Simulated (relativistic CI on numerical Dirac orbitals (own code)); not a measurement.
## Sensitivity of the levels of Og XXXIII to α and to the nuclear radius

These numbers are calculated, not measured: Dirac-Coulomb-Breit CI, orbitals from a KLI potential per configuration, derivatives by finite differences, unscaled Slater integrals, QED left out (own radial code, finite nucleus).

Configuration list (outside the closed core [Xe] 4f14 5d10 6s2): 5f6, 5f5 7s, 5f4 7s2. The list is cut by size and lacks configurations that can hold low levels.

With x = (α/α₀)² − 1 an excitation energy changes as ω = ω₀ + qx; K = 2q/ω₀ is the relative enhancement. Terms are leading LS components, so labels can repeat. The field-shift factor is F = δν/δ⟨r²⟩ for the transition from the lowest level.

Lowest level 5f6 3P_0.

```csv
Level,ω₀ (cm⁻¹),q (cm⁻¹),K,F (GHz/fm²)
5f6 5D_1,72938.9,76600,2.1,102
5f6 7F_2,106097.7,87660,1.65,122
5f6 3H_6,110617.3,73660,1.33,108
5f6 7F_3,119944.9,85090,1.42,122
5f6 5G_4,130073.3,85850,1.32,126
5f6 3H_5,132494.8,83660,1.26,124
5f6 7F_0,159279.4,151000,1.9,205
5f6 7F_2,167544.2,138000,1.65,192
5f6 5G_6,179958.0,151300,1.68,210
5f6 7F_3,181217.8,150100,1.66,209
5f6 7F_1,189019.7,157300,1.66,219
5f6 7F_4,191421.6,152600,1.59,214
5f6 5L_7,194372.4,147900,1.52,210
```

At this charge energies of transitions that change n are usually good to better than 1 %, and those within a shell (Δn = 0) to a few per cent. Terms inside the open d or f shell come out 10 to 20 % too wide with unscaled integrals.
